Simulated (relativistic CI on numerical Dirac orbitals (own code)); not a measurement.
# Sensitivity of the levels of Hs⁴⁰⁺ to α and to the nuclear radius

Calculated at this level of theory: Dirac-Coulomb-Breit CI, separate exchange-only KLI orbitals for each configuration, derivatives by finite differences, unscaled Slater integrals, QED left out (own radial code, finite nucleus).

Configurations in the expansion (outside the closed core [Kr] 4d10 4f14): 5s2 5p6, 5s2 5p5 5d, 5s2 5p5 5f, 5s 5p6 5d, 5s 5p6 5f, 5p6 5d2, 5p5 5d3, 5p5 5d2 5f. Double excitations out of closed p, d and f shells are left out; levels of such configurations are missing from the list, as are those of other unlisted configurations, and high levels can miss mixing partners.

With x = (α/α₀)² − 1 an excitation energy changes as ω = ω₀ + qx; K = 2q/ω₀ is the relative enhancement. Terms are leading LS components, so labels can repeat. The field-shift factor is F = δν/δ⟨r²⟩ for the transition from the lowest level.

Lowest level 5s2 5p6 1S_0.

```
           Level  ω₀ (cm⁻¹)   q (cm⁻¹)      K  F (GHz/fm²)
5s2 5p5 5d 3P°_0    1195385      80290  0.134          173
5s2 5p5 5d 3P°_1    1233518      90300  0.146          177
5s2 5p5 5d 3F°_3    1248074      82790  0.133          167
5s2 5p5 5d 3D°_2    1256828      82620  0.131          174
5s2 5p5 5d 3F°_4    1494709     361900  0.484          240
5s2 5p5 5d 1D°_2    1511643     361500  0.478          251
5s2 5p5 5d 3D°_3    1547353     360100  0.465          255
5s2 5p5 5d 1P°_1    1675176     376600   0.45          217
5s2 5p5 5d 3F°_2    2859700  2.793e+06   1.95        -3920
5s2 5p5 5d 3D°_1    2979479   2.74e+06   1.84        -3810
 5s2 5p5 5f 3D_1    3070770     415300   0.27        -5.21
 5s2 5p5 5f 3D_2    3108450     402200  0.259          184
 5s2 5p5 5f 3G_4    3119793     357500  0.229          457
 5s2 5p5 5f 3F_3    3137317     361700  0.231          438
5s2 5p5 5d 3P°_2    3137337  3.075e+06   1.96        -3830
5s2 5p5 5d 3F°_3    3152383  3.068e+06   1.95        -3830
 5s2 5p5 5f 3G_5    3174127     421200  0.265          485
 5s2 5p5 5f 1F_3    3190868     438600  0.275          361
 5s2 5p5 5f 3F_4    3218715     420800  0.261          488
 5s2 5p5 5f 1D_2    3243664     423200  0.261          413
  5s 5p6 5d 3D_1    3805761  2.956e+06   1.55       -20300
  5s 5p6 5d 3D_2    3821928  2.976e+06   1.56       -20400
  5s 5p6 5d 3D_3    4062770  3.274e+06   1.61       -20300
```

At this charge energies of transitions that change n are usually good to better than 1 %, and those within a shell (Δn = 0) to a few per cent.
